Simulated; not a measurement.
CuI, charge -1, doublet, geometry from GFN2-xTB (such geometries of metal compounds can be far from the true shape) (the multiplicity is a formal guess) (core potentials on I) (a gas-phase anion, which may not be bound at this level).

The program was given this input:
Input:
```yaml
crystal:
  periodic: [false, false, false]
  atoms:
    - {symbol: Cu, position_ang: [-0.00000000, -0.00000000, -1.64845868]}
    - {symbol: I, position_ang: [0.00000000, 0.00000000, 0.90198683]}
basis:
  gaussian:
    orbitals: def2-SVP
hamiltonian:
  xc: {name: wB97M-V}
total_charge: -1
magnetization: {spin_polarized: true, initial_magnetization: 1}
```

### Question
What does this run give for the total energy, <S^2>, number of basis functions?

### Answer

- total energy: -1937.9405 Eh
- <S^2>: 0.752
- number of basis functions: 57

A gas-phase anion may not be bound at this level; its values then depend on the basis.

### Question
Roughly what does it cost on one core?

### Answer
around 20 core-seconds (rough).
